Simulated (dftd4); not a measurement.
dftd4 was given this input:
```
$ dftd4 mol.xyz --func revpbe --charge 1 --json dftd4.json --noedisp --property

# file mol.xyz
6

Si    -0.16616702     1.07796466     0.62002792
H      0.06478625     2.52939845     0.75560368
Si     0.13180641    -0.97390264    -0.53199956
H      0.93583729    -0.94240197    -1.75786354
H     -1.28013849    -1.29759961    -0.77854108
H      0.76056340    -1.74626515     0.54840391
```

Q: Give the partial charges in atom order at the level D4 for revpbe in dftd4.

A: Si1 0.28, H2 0.16, Si3 0.08, H4 0.16, H5 0.16, H6 0.16

Q: What dispersion energy does D4 for revpbe give?

A: -4.99 kcal/mol
